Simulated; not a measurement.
Bk3+, 94 electrons, occupied as [Rn] 5f8. All-electron calculation, scalar-relativistic Kohn-Sham, SCAN, spin-polarised, spherical densities, finite nucleus; open shells are filled with parallel spins first (spin-orbit coupling, left out, can overturn this in heavy ions); meta-GGA in the generalised Kohn-Sham scheme; Fermi nuclear charge, rms radius 5.82 fm (estimated from 0.836 A^(1/3) + 0.57 fm). Program: a radial shooting solver on a logarithmic mesh with Libxc functionals.

Unscreened Slater integrals over Kohn-Sham orbitals (eV). They are taken over the spin-up orbitals.

\begin{tabular}{lr}
integral & value \\ \hline
F0(5f,5f) & 21.561 \\
F2(5f,5f) & 10.709 \\
F4(5f,5f) & 6.9863 \\
F6(5f,5f) & 5.1263 \\
F0(5f,6p) & 17.053 \\
F2(5f,6p) & 7.5475 \\
G2(5f,6p) & 4.9277 \\
G4(5f,6p) & 3.6475 \\
F0(5f,6s) & 19.638 \\
G3(5f,6s) & 6.1535 \\
F0(6p,6p) & 15.084 \\
F2(6p,6p) & 8.3076 \\
F0(6p,6s) & 16.470 \\
G1(6p,6s) & 10.229 \\
F0(6s,6s) & 18.553 \\
\end{tabular}

Derived for the open shells (J is the average intra-shell exchange parameter used in DFT+U). 5f: F4/F2 = 0.652, F6/F2 = 0.479, J = (286 F2 + 195 F4 + 250 F6)/6435 = 0.8868 eV.

The run behind this needed 0.42 s of wall time on one thread (processor not recorded).
